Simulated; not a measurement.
Born–Oppenheimer molecular dynamics of C2H8AlF (12 atoms, charge 0, multiplicity 1). It starts at the highest image of a converged band, a first-order saddle point between two minima.

Computed with RKS LDA/6-31G* in the program.

```yaml
ensemble: NVE (velocity Verlet)
time_step: 0.5 fs
steps_asked: 200
starting_velocities_drawn_for: 300 K
seed: 8156
```

First frame:

```xyz
12
Properties=species:S:1:pos:R:3
Al -0.023 -0.318 0.064
C -0.125 -0.118 2.135
H -1.183 -0.068 2.449
H 0.457 -0.608 2.938
H 0.285 0.915 2.097
F 1.437 0.249 -0.487
C -1.706 0.004 -0.820
H -2.515 -0.590 -0.358
H -1.990 1.071 -0.754
H -1.659 -0.262 -1.891
H 0.172 -2.032 0.486
H 0.098 -1.389 1.347
```

Question: What does the run give?

Answer: All steps were run.

```yaml
steps_done: 200
time_covered: 100 fs
mean_temperature_over_the_second_half: 597 K
spread_of_the_potential_energy_over_the_second_half: 9.7 meV per atom
mean_potential_energy_of_the_second_half_above_the_start: -31.9 meV per atom
```

The conserved energy stayed within 0.11 meV per atom of its start (net change 0.092 meV per atom), so the integration is sound. The kinetic energy rose, since the run started high on the potential surface and went downhill. It ends in pieces (C2H6AlF + H2), so much of that is their flight and rotation, not heat. A run of 0.1 ps of so small a system gives no equilibrium averages. The orbitals stay closed-shell, which can raise the energy where a bond breaks towards radicals; this wasn't checked here.

Question: What happens to the structure?

Answer: Between its relaxed ends the band would form Al1–H11, C2–H12 and break Al1–C2, H11–H12. These pairs go: Al1–H11 1.78 → 6.35 Å, C2–H12 1.51 → 7.65 Å, Al1–C2 2.08 → 1.87 Å, H11–H12 1.08 → 0.79 Å. In the last frame they stand as before the step (other bonds may differ from the relaxed reactants and products). Also parted: Al1–H12 1.68 → 6.96 Å. It ends as C2H6AlF + H2. Pairs count as bonded within 1.25 times the sum of covalent radii (0.12 Å more for H–H). The details hang on the random start.

Question: How do temperature and energy run in time?

Answer: 
```
time (fs)  T (K)  potential energy less start (eV)  conserved less start (meV/atom)
        0    300                             0.000                             0.00
        3    200                             0.130                             0.09
        6    135                             0.214                             0.06
        9    119                             0.235                             0.09
       12    173                             0.164                             0.05
       15    187                             0.147                             0.09
       18    292                             0.011                             0.08
       21    494                            -0.251                             0.04
       24    653                            -0.455                             0.05
       27    719                            -0.541                             0.04
       30    712                            -0.532                             0.05
       33    695                            -0.510                             0.03
       36    626                            -0.420                             0.10
       39    609                            -0.399                             0.04
       42    600                            -0.386                             0.07
       45    673                            -0.482                             0.05
       48    713                            -0.533                             0.09
       51    746                            -0.576                             0.05
       54    762                            -0.596                             0.03
       57    754                            -0.586                             0.06
       60    711                            -0.530                             0.07
       63    645                            -0.445                             0.07
       66    607                            -0.397                             0.04
       69    576                            -0.356                             0.06
       72    551                            -0.323                             0.08
       75    544                            -0.315                             0.07
       78    554                            -0.328                             0.05
       81    562                            -0.338                             0.04
       84    548                            -0.320                             0.08
       87    558                            -0.332                             0.06
       90    565                            -0.342                             0.04
       93    539                            -0.309                             0.05
       96    483                            -0.235                             0.08
       99    443                            -0.184                             0.08
```

Run time: 5.6 min on 1 thread of Arm Neoverse V2 (shared host), peak memory 0.11 GiB.
